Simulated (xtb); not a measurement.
C₁₅H₃CoF₁₈O₆, SMILES C(F)(C1C=C(C(F)(F)F)[O][Co]23(<-[O]=C(C(F)(F)F)C=C([O]3)C(F)(F)F)(<-[O]=1)[O]C(C(F)(F)F)=CC(=[O]->2)C(F)(F)F)(F)F, multiplicity 1. All values are semi-empirical tight-binding results from xtb (GFN2-xTB unless named), good for trends rather than for accurate numbers. Coordinates come from a GFN2-xTB optimisation. The spin state was assumed, not searched. One conformer was computed; it need not be the lowest.

For metal compounds this method's bond lengths and energies can be far off.

```yaml
orbital_gap: 2.12 eV
zero_point_energy: 118.2 kcal/mol
G − E(el) at 298.15 K (modified RRHO): 73.6 kcal/mol
```
